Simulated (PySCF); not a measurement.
## How methods differ on the ionisation energy of Pa⁸¹⁺

Pa⁸¹⁺ [Ne] → Pa⁸²⁺ [He] 2s2 2p5 [2p1/2^2 2p3/2^3, M_J = 3/2], as a difference of total energies. Computed with PySCF 2.14 in an uncontracted even-tempered set (16 s from 76 bohr⁻², ratio 2.4; 14 p from 99 bohr⁻², ratio 2.4; 5 d from 340 bohr⁻², ratio 2.6; 4 f from 510 bohr⁻², ratio 2.6), with the two-component X2C-1e Hamiltonian. Correlated levels: nothing frozen; the 26 highest virtual spinors dropped. "Screened" scales the spin-orbit matrix elements by Boettger's factors to mimic the two-electron term; Breit and QED terms are absent.

| method | ionisation energy (eV) |
| --- | --- |
| GHF (spin-free) | 25670.2 |
| GMP2 (spin-free) | 25672.0 |
| GHF (screened spin-orbit) | 24689.7 |
| GMP2 (screened spin-orbit) | 24691.4 |

For this ion Breit and QED terms and the two-electron picture change, all absent here, outweigh the correlation shift from GHF to GMP2.

The spin-free rows lack the spin-orbit shift.

For comparison: 24660 ± 160 eV (theoretical estimate listed by NIST; NIST Atomic Spectra Database, ionization energies).
